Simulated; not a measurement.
Results of a calculation; reference values are marked as such.
Species: Ac+. Configuration: [Rn] 7s1.5 7p0.5 (fractional occupations, a model configuration).

Code: a radial shooting solver on a logarithmic mesh with Libxc functionals. Model: Dirac Kohn-Sham, RPBE, spin-unpolarised, spherical densities, finite nucleus; open shells are shared between the two j in proportion to 2j + 1; Fermi nuclear charge, rms radius 5.6697 fm.

Energy parts (hartree):
| part | energy |
|---|---|
| total | -25773.8738 |
| kinetic | 31003.2816 |
| electron-nucleus | -65987.9917 |
| Hartree | 9661.6254 |
| exchange-correlation | -450.7891 |

Orbitals (lengths in bohr, moments of r in powers of bohr; r(90%) holds 90 % of the orbital's charge):
[
 {"orbital": "1s1/2", "occ.": "2", "eigenvalue (hartree)": "-3923.647", "<r>": "0.01433", "r(90%)": "0.0265", "<r^4>": "2.337e-07", "<1/r>": "115.6", "small-component weight": "1.18e-01"},
 {"orbital": "2s1/2", "occ.": "2", "eigenvalue (hartree)": "-723.8687", "<r>": "0.05946", "r(90%)": "0.0938", "<r^4>": "0.00003223", "<1/r>": "29.03", "small-component weight": "2.76e-02"},
 {"orbital": "2p1/2", "occ.": "2", "eigenvalue (hartree)": "-697.7701", "<r>": "0.04833", "r(90%)": "0.0815", "<r^4>": "0.00001859", "<1/r>": "29.00", "small-component weight": "2.77e-02"},
 {"orbital": "2p3/2", "occ.": "4", "eigenvalue (hartree)": "-578.3625", "<r>": "0.05815", "r(90%)": "0.0945", "<r^4>": "0.00003335", "<1/r>": "21.93", "small-component weight": "2.38e-02"},
 {"orbital": "3s1/2", "occ.": "2", "eigenvalue (hartree)": "-180.6907", "<r>": "0.1546", "r(90%)": "0.228", "<r^4>": "0.001150", "<1/r>": "10.60", "small-component weight": "9.43e-03"},
 {"orbital": "3p1/2", "occ.": "2", "eigenvalue (hartree)": "-168.7204", "<r>": "0.1455", "r(90%)": "0.220", "<r^4>": "0.0009800", "<1/r>": "10.51", "small-component weight": "9.38e-03"},
 {"orbital": "3p3/2", "occ.": "4", "eigenvalue (hartree)": "-141.4554", "<r>": "0.1632", "r(90%)": "0.244", "<r^4>": "0.001502", "<1/r>": "8.649", "small-component weight": "8.22e-03"},
 {"orbital": "3d3/2", "occ.": "4", "eigenvalue (hartree)": "-122.0768", "<r>": "0.1410", "r(90%)": "0.219", "<r^4>": "0.0009602", "<1/r>": "8.552", "small-component weight": "8.11e-03"},
 {"orbital": "3d5/2", "occ.": "6", "eigenvalue (hartree)": "-116.4507", "<r>": "0.1463", "r(90%)": "0.226", "<r^4>": "0.001087", "<1/r>": "8.163", "small-component weight": "7.81e-03"},
 {"orbital": "4s1/2", "occ.": "2", "eigenvalue (hartree)": "-45.09999", "<r>": "0.3376", "r(90%)": "0.484", "<r^4>": "0.02382", "<1/r>": "4.534", "small-component weight": "3.37e-03"},
 {"orbital": "4p1/2", "occ.": "2", "eigenvalue (hartree)": "-39.74039", "<r>": "0.3365", "r(90%)": "0.488", "<r^4>": "0.02448", "<1/r>": "4.426", "small-component weight": "3.27e-03"},
 {"orbital": "4p3/2", "occ.": "4", "eigenvalue (hartree)": "-32.75730", "<r>": "0.3723", "r(90%)": "0.538", "<r^4>": "0.03629", "<1/r>": "3.785", "small-component weight": "2.82e-03"},
 {"orbital": "4d3/2", "occ.": "4", "eigenvalue (hartree)": "-24.10279", "<r>": "0.3709", "r(90%)": "0.550", "<r^4>": "0.03907", "<1/r>": "3.600", "small-component weight": "2.61e-03"},
 {"orbital": "4d5/2", "occ.": "6", "eigenvalue (hartree)": "-22.80781", "<r>": "0.3819", "r(90%)": "0.566", "<r^4>": "0.04367", "<1/r>": "3.464", "small-component weight": "2.50e-03"},
 {"orbital": "4f5/2", "occ.": "6", "eigenvalue (hartree)": "-11.46845", "<r>": "0.3761", "r(90%)": "0.587", "<r^4>": "0.05057", "<1/r>": "3.180", "small-component weight": "2.16e-03"},
 {"orbital": "4f7/2", "occ.": "8", "eigenvalue (hartree)": "-11.14229", "<r>": "0.3817", "r(90%)": "0.595", "<r^4>": "0.05345", "<1/r>": "3.129", "small-component weight": "2.11e-03"},
 {"orbital": "5s1/2", "occ.": "2", "eigenvalue (hartree)": "-9.88480", "<r>": "0.7152", "r(90%)": "1.01", "<r^4>": "0.4607", "<1/r>": "1.979", "small-component weight": "1.03e-03"},
 {"orbital": "5p1/2", "occ.": "2", "eigenvalue (hartree)": "-7.86558", "<r>": "0.7481", "r(90%)": "1.07", "<r^4>": "0.5673", "<1/r>": "1.867", "small-component weight": "9.44e-04"},
 {"orbital": "5p3/2", "occ.": "4", "eigenvalue (hartree)": "-6.30120", "<r>": "0.8280", "r(90%)": "1.18", "<r^4>": "0.8519", "<1/r>": "1.633", "small-component weight": "7.96e-04"},
 {"orbital": "5d3/2", "occ.": "4", "eigenvalue (hartree)": "-3.34898", "<r>": "0.9448", "r(90%)": "1.38", "<r^4>": "1.577", "<1/r>": "1.402", "small-component weight": "6.10e-04"},
 {"orbital": "5d5/2", "occ.": "6", "eigenvalue (hartree)": "-3.12231", "<r>": "0.9743", "r(90%)": "1.42", "<r^4>": "1.787", "<1/r>": "1.353", "small-component weight": "5.78e-04"},
 {"orbital": "6s1/2", "occ.": "2", "eigenvalue (hartree)": "-1.76202", "<r>": "1.599", "r(90%)": "2.27", "<r^4>": "11.66", "<1/r>": "0.8263", "small-component weight": "2.43e-04"},
 {"orbital": "6p1/2", "occ.": "2", "eigenvalue (hartree)": "-1.19924", "<r>": "1.795", "r(90%)": "2.58", "<r^4>": "19.29", "<1/r>": "0.7284", "small-component weight": "1.92e-04"},
 {"orbital": "6p3/2", "occ.": "4", "eigenvalue (hartree)": "-0.94780", "<r>": "2.018", "r(90%)": "2.90", "<r^4>": "31.11", "<1/r>": "0.6368", "small-component weight": "1.53e-04"},
 {"orbital": "6d3/2", "occ.": "0", "eigenvalue (hartree)": "-0.32589", "<r>": "3.015", "r(90%)": "4.56", "<r^4>": "184.0", "<1/r>": "0.4230", "small-component weight": "6.80e-05"},
 {"orbital": "6d5/2", "occ.": "0", "eigenvalue (hartree)": "-0.30716", "<r>": "3.140", "r(90%)": "4.75", "<r^4>": "216.2", "<1/r>": "0.4052", "small-component weight": "6.27e-05"},
 {"orbital": "7s1/2", "occ.": "1.5", "eigenvalue (hartree)": "-0.34913", "<r>": "3.944", "r(90%)": "5.63", "<r^4>": "435.6", "<1/r>": "0.3195", "small-component weight": "4.15e-05"},
 {"orbital": "7p1/2", "occ.": "0.166667", "eigenvalue (hartree)": "-0.23715", "<r>": "4.760", "r(90%)": "6.85", "<r^4>": "941.4", "<1/r>": "0.2624", "small-component weight": "2.81e-05"},
 {"orbital": "7p3/2", "occ.": "0.333333", "eigenvalue (hartree)": "-0.20602", "<r>": "5.275", "r(90%)": "7.58", "<r^4>": "1402", "<1/r>": "0.2359", "small-component weight": "2.34e-05"}
]

The highest occupied level is 7p3/2 at -5.606 eV. The configuration is held as typed, so some empty levels lie below it. The electron density at the nucleus is 4.85e+06 e/bohr^3. The density falls to 0.001 e/bohr^3 at r = 5.26 bohr.

Time and hardware: the calculation behind this took 0.22 s of wall time on one thread (processor not recorded).
